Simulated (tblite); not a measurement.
Parent: `[CH2:1]=[CH:2][C:3](=[O:4])[SiH2:5][F:6]` with C1–C2–C3–O4 -175°, C2–C3–Si5–F6 48°, C3H5FOSi.

Structures optimised with GFN2-xTB, isolated species. One conformer each, not checked by frequencies here.

| coordinate of the parent | value |
| --- | --- |
| C1=C2 | 1.327 Å |
| C2–C3 | 1.473 Å |
| C3=O4 | 1.218 Å |
| C3–Si5 | 1.928 Å |
| Si5–F6 | 1.616 Å |
| C1–C2–C3 | 123.8° |
| C2–C3–O4 | 120.4° |
| C2–C3–Si5 | 121.6° |
| O4–C3–Si5 | 118.0° |
| C3–Si5–F6 | 108.3° |

Problem. How does the shared frame change in `[CH2:1]=[CH:2][C:3](=[O:4])[Si@@H:5]([F:6])[O:7][CH3:8]` with C1–C2–C3–O4 0°, C2–C3–Si5–F6 -78°, C3–Si5–O7–C8 -172°, C4H7FO2Si? Atoms pair as C1 = C1, C2 = C2, C3 = C3, O4 = O4, Si5 = Si5, F6 = F6 (parent first).

Solution. 
```tsv
parent	relative	value in the relative	change
C1=C2	C1=C2	1.328 Å	+0.001
C2–C3	C2–C3	1.478 Å	+0.005
C3=O4	C3=O4	1.216 Å	-0.002
C3–Si5	C3–Si5	1.916 Å	-0.012
Si5–F6	Si5–F6	1.620 Å	+0.004
C1–C2–C3	C1–C2–C3	121.8°	-2.0
C2–C3–O4	C2–C3–O4	122.0°	+1.6
C2–C3–Si5	C2–C3–Si5	118.5°	-3.1
O4–C3–Si5	O4–C3–Si5	119.4°	+1.4
C3–Si5–F6	C3–Si5–F6	108.2°	-0.1
```

Of the parent's bonds, C3–Si5 changes most (-0.012 Å). Bonds of the relative outside the shared frame: Si5–O7 1.609, O7–C8 1.405 Å. Point group C1 → C1.

Problem. How does the shared frame change in `[CH2:1]=[CH:2][C:3](=[O:4])[Si@@H:5]([F:6])[O:7][CH:8]([CH3:9])[CH3:10]` with C1–C2–C3–O4 -4°, C2–C3–Si5–F6 -97°, C3–Si5–O7–C8 -179°, Si5–O7–C8–C9 155°, C6H11FO2Si? Atoms pair as C1 = C1, C2 = C2, C3 = C3, O4 = O4, Si5 = Si5, F6 = F6 (parent first).

Solution. 
```tsv
parent	relative	value in the relative	change
C1=C2	C1=C2	1.328 Å	+0.001
C2–C3	C2–C3	1.478 Å	+0.005
C3=O4	C3=O4	1.217 Å	-0.001
C3–Si5	C3–Si5	1.916 Å	-0.012
Si5–F6	Si5–F6	1.619 Å	+0.003
C1–C2–C3	C1–C2–C3	121.7°	-2.1
C2–C3–O4	C2–C3–O4	122.0°	+1.6
C2–C3–Si5	C2–C3–Si5	119.6°	-2.0
O4–C3–Si5	O4–C3–Si5	118.4°	+0.4
C3–Si5–F6	C3–Si5–F6	107.7°	-0.6
```

Of the parent's bonds, C3–Si5 changes most (-0.012 Å). Bonds of the relative outside the shared frame: Si5–O7 1.601, O7–C8 1.415, C8–C9 1.525, C8–C10 1.521 Å. Point group C1 → C1.

Problem. How does the shared frame change in `[CH2:1]=[CH:2][C:3](=[O:4])[Si@H:5]([F:6])[CH2:7][F:8]` with C1–C2–C3–O4 -2°, C2–C3–Si5–F6 -32°, C3–Si5–C7–F8 -164°, C4H6F2OSi? Atoms pair as C1 = C1, C2 = C2, C3 = C3, O4 = O4, Si5 = Si5, F6 = F6 (parent first).

Solution. 
```tsv
parent	relative	value in the relative	change
C1=C2	C1=C2	1.329 Å	+0.002
C2–C3	C2–C3	1.477 Å	+0.004
C3=O4	C3=O4	1.217 Å	-0.001
C3–Si5	C3–Si5	1.927 Å	-0.001
Si5–F6	Si5–F6	1.619 Å	+0.003
C1–C2–C3	C1–C2–C3	121.7°	-2.1
C2–C3–O4	C2–C3–O4	122.2°	+1.8
C2–C3–Si5	C2–C3–Si5	117.4°	-4.2
O4–C3–Si5	O4–C3–Si5	120.4°	+2.4
C3–Si5–F6	C3–Si5–F6	106.1°	-2.2
```

Of the parent's bonds, C2–C3 and Si5–F6 change most and about equally (+0.003 to +0.004 Å). Bonds of the relative outside the shared frame: Si5–C7 1.910, C7–F8 1.381 Å. Point group C1 → C1.

Problem. How does the shared frame change in `[CH2:1]=[CH:2][C:3](=[O:4])[Si@H:5]([F:6])[CH:7]([CH3:8])[CH3:9]` with C1–C2–C3–O4 4°, C2–C3–Si5–F6 -5°, C3–Si5–C7–C8 -68°, C6H11FOSi? Atoms pair as C1 = C1, C2 = C2, C3 = C3, O4 = O4, Si5 = Si5, F6 = F6 (parent first).

Solution. 
```csv
parent,relative,value in the relative,change
C1=C2,C1=C2,1.328 Å,+0.001
C2–C3,C2–C3,1.479 Å,+0.006
C3=O4,C3=O4,1.218 Å,0.000
C3–Si5,C3–Si5,1.925 Å,-0.003
Si5–F6,Si5–F6,1.626 Å,+0.010
C1–C2–C3,C1–C2–C3,121.6°,-2.2
C2–C3–O4,C2–C3–O4,121.8°,+1.4
C2–C3–Si5,C2–C3–Si5,118.3°,-3.3
O4–C3–Si5,O4–C3–Si5,119.9°,+1.9
C3–Si5–F6,C3–Si5–F6,106.5°,-1.8
```

Of the parent's bonds, Si5–F6 changes most (+0.010 Å). Bonds of the relative outside the shared frame: Si5–C7 1.906, C7–C8 1.529, C7–C9 1.533 Å. Point group C1 → C1.

All values are computed, not measured.

Time and hardware: 5 timed runs behind this (GFN2-xTB geometry optimisation; inputs of 11 to 21 atoms) needed 0.24 to 8.5 s of wall time each (median 1.1 s), on one thread of various Arm Neoverse and Intel Xeon processors. The hosts were shared with other jobs, which can slow a run.
